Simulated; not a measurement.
A set of 12 reactions (group exchange), with CCSD(T)/CBS values in kJ/mol:

```csv
reaction,ΔE
`O[Si](F)(F)O[SiH3]` + `CNCO` → `OCN[SiH3]` + `CO[Si](O)(F)F`,83.8
`COB(C)N` + `CC=O` → `CBN` + `COCC=O`,196.5
`COB(C)N` + `C[SiH2]C#N` → `CB(N)[SiH2]C#N` + `COC`,209.8
`COB(C)N` + `NC(F)(F)S` → `COB(C)S` + `NC(N)(F)F`,-15.3
`[CH3][In]([F])[SH]` + `C=C(S)OC` → `C[O][In]([CH3])[SH]` + `C=C(F)S`,80.8
`CCCCCBr` + `CCCC` → `CCCCCCCBr` + `CC`,1.7
`[CH3][In]([F])[SH]` + `O[SiH3]` → `[CH3][In]([SH])[SiH2]O` + H–F,49.0
`[CH3][In]([F])[SH]` + `COC(O)C=O` → `C[O][In]([CH3])[F]` + `O=CC(O)S`,64.0
`O[Si](F)(F)O[SiH3]` + `BO[SiH2]N` → `BO[SiH](N)[SiH3]` + `O[Si](O)(F)F`,111.6
`CCCCCBr` + `CBO` → `OBCCBr` + `CCCC`,9.5
`CCC(O)F` + CH₄ → `CCC(C)F` + H₂O,-9.5
`[CH3][Al]([F])[N]=C=O` + `BC(C)C` → `BC(C)(C)C` + `O=C=[N][AlH][F]`,45.6
```

Isolated molecules relaxed with PBE0-D4/def2-TZVP; ΔE leaves out vibrations. CBS: MP2 limit from def2 TZ/QZ plus the TZ coupled-cluster correction, frozen cores. This one scheme is used for every species. DFT in def2-TZVPP. B3LYP here is the variant with VWN-RPA as its local correlation; programs differ in this. Elements past krypton have def2 core potentials. For Br, In outer-core shells are correlated without core-valence functions, which leaves a few kJ/mol of doubt a bond. Scalar relativity is left out up to krypton. Each species was taken in one conformer, which may not be the lowest.

(1) Give the mean, mean absolute and largest difference (level minus CCSD(T)/CBS, kJ/mol) for: B3LYP-D4, ωB97X-V, ωB97M-V, B2PLYP, PBE, PBE0, MP2/def2-TZVPP, SCS-MP2/def2-TZVPP, CCSD/def2-TZVPP, CCSD(T)/def2-TZVPP, HF/def2-QZVPP, MP2/def2-QZVPP, HF/CBS(def2), CCSD/CBS(def2). (Estimate.)

The largest T1 diagnostic in the set is 0.016, for `O=C=[N][AlH][F]` (customary mark 0.02).

CCSD(T)/CBS is a level of theory with its own doubt, and the functionals carry their triple-zeta basis error, so these figures describe this set and don't rank the functionals.

Results:

(1) The program gave:
| level | mean | mean absolute | largest |
| --- | --- | --- | --- |
| B3LYP-D4 | 1.0 | 3.4 | 11.1 |
| ωB97X-V | 0.6 | 4.5 | 11.1 |
| ωB97M-V | 2.0 | 3.1 | 9.5 |
| B2PLYP | 3.2 | 3.8 | 11.4 |
| PBE | -3.7 | 8.9 | -27.5 |
| PBE0 | -1.0 | 6.4 | -17.2 |
| MP2/def2-TZVPP | 1.0 | 3.3 | 7.0 |
| SCS-MP2/def2-TZVPP | 1.9 | 3.4 | 13.5 |
| CCSD/def2-TZVPP | 1.2 | 2.7 | 10.6 |
| CCSD(T)/def2-TZVPP | -0.4 | 2.4 | 6.1 |
| HF/def2-QZVPP | 11.6 | 12.5 | 38.9 |
| MP2/def2-QZVPP | 1.5 | 3.5 | 8.5 |
| HF/CBS(def2) | 11.7 | 12.5 | 39.4 |
| CCSD/CBS(def2) | 1.7 | 1.8 | 5.3 |

Wall-clock times of runs on species here (2 to 23 atoms): PBE0-D4/def2-TZVPP single point (41 runs), 0.15 to 11 s each on 2 to 4 threads, plus one NVIDIA H100 GPU for 4 of the runs; wB97X-V/def2-TZVPP single point (41 runs), 0.4 to 19 s each on 2 to 4 threads, plus one NVIDIA H100 GPU for 4 of the runs; MP2/def2-QZVPP single point (35 runs), 3.5 to 57 s each on 2 to 4 threads, plus one NVIDIA H100 GPU for 5 of the runs; PBE0-D4/def2-TZVP vibrational analysis (33 runs), 0.8 s to 5.3 min each on 2 to 4 threads, plus one NVIDIA H100 GPU for one of the runs. They ran on various AMD EPYC, Arm Neoverse and Intel Xeon processors (where recorded). Some hosts and some GPUs were shared, so the times are rough. The program was a development build.
